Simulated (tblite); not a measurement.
Compound: CH6SSi2.
Bonds: Si1–Si2, Si2–C3, C3–S4 (double). Hydrogens: H5, H6, H7 on Si1; H8, H9 on Si2; H10 on C3.

Computed geometry: GFN2-xTB, gas phase.

Question: Give the optimised bond lengths and angles.

Answer: 
```
                  bond  length (pm)
               Si1–Si2        232.3
                Si2–C3        188.6
                 C3=S4        162.4
Si1–H5, Si1–H6, Si1–H7        146.4
        Si2–H8, Si2–H9        146.6
                C3–H10        108.8
```

Bonds in one row agree within 1 pm and their mean is given. A selection of angles:
```
     angle  degrees
Si2–Si1–H5    109.6
Si2–Si1–H6    111.8
Si2–Si1–H7    112.5
 H5–Si1–H6    107.4
Si1–Si2–C3    107.2
Si1–Si2–H8    115.0
Si1–Si2–H9    114.3
 C3–Si2–H8    106.8
 C3–Si2–H9    104.9
 H8–Si2–H9    108.0
 Si2–C3–S4    123.7
Si2–C3–H10    119.4
 S4–C3–H10    116.8
```

Torsions: Si1–Si2–C3–S4 -91° (anticlinal). The mirror-image conformer, all signs reversed, is as good.

Si2 (SiH2 silicon) is distorted tetrahedral (angles from 104.9° to 115.0°). Si1 (SiH3 silicon) is tetrahedral (angles from 107.3° to 112.5°).

Point group: C1 (no symmetry element, even within 0.4 Å). Its GFN2-xTB frequencies are all real (lowest 24 cm⁻¹). One conformer, not necessarily the lowest. 2 starts were optimised and ended at 0.00 and 0.02 kcal/mol (GFN2-xTB); the lowest of these is shown.

Wall-clock times with 10 atoms in the input: GFN2-xTB geometry optimisation, 0.06 s; GFN2-xTB harmonic vibrations run, 0.14 s. They ran on one thread of AMD EPYC 9R45. The times give a sense of scale, and aren't a controlled comparison. The hosts were shared with other jobs.
